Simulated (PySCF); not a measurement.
Ga(H)2(F)(OH2) (FGaH4O), SMILES O.[F][GaH2] (of its parts, which are bonded in the computed structure), neutral, multiplicity 1.

The structure is a stationary point at PBE-D3(BJ)/def2-TZVP.

Computed with PBE-D3(BJ)/def2-TZVP run with PySCF.

Frequencies are harmonic and unscaled.

| mode | ν (cm⁻¹) | IR (km/mol) | moving atoms (share of kinetic energy) |
|---|---|---|---|
| 1 | 168 | 33.8 | F 46 %, O 29 %, H 14 %, Ga 11 % |
| 2 | 266 | 39.7 | O 67 %, Ga 20 %, H 11 % |
| 3 | 281 | 48.0 | H 92 % |
| 4 | 354 | 29.5 | H 96 % |
| 5 | 474 | 52.4 | H 90 % |
| 6 | 557 | 127.8 | F 71 %, Ga 17 % |
| 7 | 590 | 196.4 | H 86 %, O 10 % |
| 8 | 640 | 20.1 | H 87 % |
| 9 | 686 | 166.2 | H 94 % |
| 10 | 738 | 135.3 | H 91 % |
| 11 | 1580 | 72.4 | H 93 % |
| 12 | 1927 | 127.2 | H 99 % |
| 13 | 1961 | 170.1 | H 98 % |
| 14 | 3478 | 103.7 | H 95 % |
| 15 | 3718 | 89.0 | H 94 % |
